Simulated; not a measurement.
`FC1=C([SiH3])N1` + `FC1(F)C[SiH2]1` → `FC1([SiH3])C[SiH2]1` + `FC1=C(F)N1` at 400 K and 1 bar (formal exchange of groups at the Si–C bond).

Computed with an electronic-structure code on PBE0-D4/def2-TZVP structures; ΔE is electronic, products minus reactants. CCSD(T)/CBS is the MP2 limit (def2-TZVPP, def2-QZVPP) plus CCSD(T) − MP2 in def2-TZVPP, frozen cores.

```tsv
species	CCSD(T)/CBS energy (Eh)	H − E (kJ/mol)	S (J/(mol·K))
`FC1=C([SiH3])N1`	-521.93755	168.9	362.9
`FC1(F)C[SiH2]1`	-567.10722	169.4	342.1
`FC1([SiH3])C[SiH2]1`	-758.19921	236.6	386.9
`FC1=C(F)N1`	-330.80487	102.4	315.5
```

H − E and S are ideal-gas, rigid-rotor, harmonic terms from PBE0-D4/def2-TZVP, for one conformer and one mirror image of each species. 1 Eh = 2625.50 kJ/mol, R = 8.31446 J/(mol·K).

Problem. By hand: ΔE, ΔH, ΔS and ΔG.

Solution. ΔE = (-758.19921) + (-330.80487) − (-521.93755) − (-567.10722) = 0.04069 Eh = 106.8 kJ/mol. Δ(H − E) = 236.6 + 102.4 − 168.9 − 169.4 = 0.7, so ΔH = 107.5 kJ/mol. ΔS = 386.9 + 315.5 − 362.9 − 342.1 = -2.6 J/(mol·K). ΔG = 107.5 − 400 × (-2.6)/1000 = 108.5 kJ/mol.

Problem. By hand: the equilibrium constant, and the temperature at which ΔG would vanish if ΔH and ΔS stayed fixed.

Solution. log₁₀ K = −ΔG/(RT ln 10) = -14.2. ΔH and −TΔS have one sign here, so there is no such temperature.

The number of gas molecules stays the same, so ΔS is small and ΔH decides. A doubt of 5 kJ/mol in ΔE shifts log₁₀ K by 0.7 here. Other conformers and mirror images would add mixing entropy, several J/(mol·K) or more a flexible species. These are equilibria of isolated gas molecules and say nothing of rates. Largest T1 diagnostic: 0.014 (customary marks: 0.02 for closed shells, 0.045 for open ones).

ΔS is within the doubt of such terms, so its sign, and with it that verdict, could turn.

Wall times of runs on species here (6 to 12 atoms): PBE0-D4/def2-TZVPP single point (4 runs), 3.3 to 4.2 s each; MP2/def2-QZVPP single point (4 runs), 22 to 30 s each; PBE0-D4/def2-TZVP relaxation (4 runs), 36 to 69 s each; CCSD(T)/def2-TZVPP single point (4 runs), 96 s to 3.2 min each; PBE0-D4/def2-TZVP vibrational analysis (4 runs), 2 to 3.2 min each. They ran on 2 to 4 threads of various Arm Neoverse processors. The hosts were shared, so the times are rough. The program was a development build.
